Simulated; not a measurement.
Question: These are the eigenvalues of the occupied orbitals of an atom or ion with whole-number occupations (hartree). All-electron calculation, scalar-relativistic Kohn-Sham, exchange-only LDA, spin-polarised, spherical densities, point nucleus. Program: a radial shooting solver on a logarithmic mesh with Libxc functionals.

1s: -5318.860
2s: -1270.592
2p: -1089.604
3s: -517.2024

Which element is it, and in what charge state? The configuration may be excited. Open shells, if any, are filled with parallel spins first.

Answer: Z = 98, californium, charge +86: Cf86+ in [Ne] 3s2. The list shows which subshells hold electrons but not how many an open one holds; the 1s level, -5318.9 hartree, gives Z - s = 103.1 by -(Z - s)^2/2, which with screening and relativity narrows Z to a few neighbours, and the depths of the outer levels then fix element, charge and occupations together.

Time and hardware: the calculation behind this took 0.1 s of wall time on one thread (processor not recorded).
